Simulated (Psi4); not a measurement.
C₄H₉AlClN, singlet, geometry from GFN2-xTB (such geometries of metal compounds can be far from the true shape), atoms displaced at random by about 0.03 Å a coordinate; B3LYP/STO-3G, gradient (Psi4).

Here is a job for Psi4.
```
memory 2 GB

molecule {
0 1
  Al    0.56744555   -0.89852317    0.00450042
  Cl    1.49453335    0.46447902   -1.21060660
  C     1.26696734   -1.01784344    1.89789878
  H     1.49869001   -0.03254571    2.40474686
  H     2.23387013   -1.53982058    1.92762808
  H     0.61536632   -1.56019894    2.58876032
  C    -0.50772712   -2.41873507   -0.78756226
  H    -1.14883528   -2.03999936   -1.62461180
  H    -1.11902100   -2.90411527   -0.17781344
  H     0.23185604   -3.07916628   -1.26740298
  C    -2.31297611    2.57530172    0.39063991
  C    -1.66090397    1.36373791    0.49637730
  N    -1.09782196    0.38510723    0.48822397
  H    -3.33814279    2.42560531    0.10406382
  H    -1.75945946    3.27717461   -0.31847102
  H    -2.29628807    3.07636821    1.40044408
symmetry c1
no_reorient
no_com
}

set basis sto-3g

gradient('b3lyp')
print_variables()
```

Q: What does Psi4 print? Leave out banner, timings and long lists.

A: 
```
gradient() will perform analytic gradient computation.

   => Loading Basis Set <=

    Name: STO-3G
    Role: ORBITAL
    Keyword: BASIS

         ---------------------------------------------------------
                                   SCF
               by Justin Turney, Rob Parrish, Andy Simmonett
                          and Daniel G. A. Smith
                              RKS Reference
         ---------------------------------------------------------

  ==> Geometry <==

    Molecular point group: c1
    Full point group: C1

    Geometry (in Angstrom), charge = 0, multiplicity = 1:

       Center              X                  Y                   Z               Mass
    ------------   -----------------  -----------------  -----------------  -----------------
         AL           0.567445550000    -0.898523170000     0.004500420000    26.981538530000
         CL           1.494533350000     0.464479020000    -1.210606600000    34.968852682000
         C            1.266967340000    -1.017843440000     1.897898780000    12.000000000000
         H            1.498690010000    -0.032545710000     2.404746860000     1.007825032230
         H            2.233870130000    -1.539820580000     1.927628080000     1.007825032230
         H            0.615366320000    -1.560198940000     2.588760320000     1.007825032230
         C           -0.507727120000    -2.418735070000    -0.787562260000    12.000000000000
         H           -1.148835280000    -2.039999360000    -1.624611800000     1.007825032230
         H           -1.119021000000    -2.904115270000    -0.177813440000     1.007825032230
         H            0.231856040000    -3.079166280000    -1.267402980000     1.007825032230
         C           -2.312976110000     2.575301720000     0.390639910000    12.000000000000
         C           -1.660903970000     1.363737910000     0.496377300000    12.000000000000
         N           -1.097821960000     0.385107230000     0.488223970000    14.003074004430
         H           -3.338142790000     2.425605310000     0.104063820000     1.007825032230
         H           -1.759459460000     3.277174610000    -0.318471020000     1.007825032230
         H           -2.296288070000     3.076368210000     1.400444080000     1.007825032230

  Running in c1 symmetry.

  Rotational constants: A =      0.06192  B =      0.03463  C =      0.03055 [cm^-1]
  Rotational constants: A =   1856.35627  B =   1038.03983  C =    915.99723 [MHz]
[...]
  @DF-RKS Final Energy:  -904.77243355115661
    Total Energy =                       -904.7724335511566096
[...]

    Exchange Hybrid     =           TRUE
    MP2 Hybrid          =          FALSE

   => Exchange Functionals <=

    0.0800   Slater exchange
    0.7200         Becke 88

   => Exact (HF) Exchange <=

    0.2000               HF

   => Correlation Functionals <=

    0.1900   Vosko, Wilk & Nusair (VWN5_RPA)
    0.8100   Lee, Yang & Parr

   => LibXC Density Thresholds  <==

    XC_HYB_GGA_XC_B3LYP:  1.00E-15

   => Molecular Quadrature <=

    Radial Scheme          =       TREUTLER
    Pruning Scheme         =           NONE
    Nuclear Scheme         =       TREUTLER

    Blocking Scheme        =         OCTREE
    BS radius alpha        =              1
    Pruning alpha          =              1
    Radial Points          =             75
    Spherical Points       =            302
    Total Points           =         338039
    Total Blocks           =           2541
    Max Points             =            256
    Max Functions          =             47
    Weights Tolerance      =       1.00E-15

  -Total Gradient:
     Atom            X                  Y                   Z
    ------   -----------------  -----------------  -----------------
       1        0.044955589793     0.039717103999    -0.056084144391
       2       -0.012912332992    -0.016395558305     0.018846730064
       3       -0.009048603295    -0.022153948061     0.018250699077
       4        0.010031838750     0.015445184753     0.015588361403
       5       -0.000239730348     0.004333512773     0.002582653677
       6        0.006442114183     0.002987418247     0.001432181652
       7       -0.084626869631    -0.094920583752     0.083321971725
       8       -0.010706680965     0.003018300086    -0.011098062444
       9        0.059009745978     0.057246807945    -0.073644534445
      10        0.008256929427     0.007395532178    -0.004929748338
      11        0.007707410836    -0.105081851133    -0.014752246894
      12        0.042310046688    -0.071336833252     0.002317568733
      13       -0.104174467329     0.160807666516     0.004713498474
      14        0.023932262027    -0.002026114429     0.011028606721
      15        0.015360228253     0.017291014125    -0.010835394424
      16        0.003727354781     0.003683067741     0.013273609322

  Variable Map:
  ----------------------------------------------------------------------------
[...]
  Array Variable Map:
  ----------------------------------------------------------------------------
[...]
[...]
```
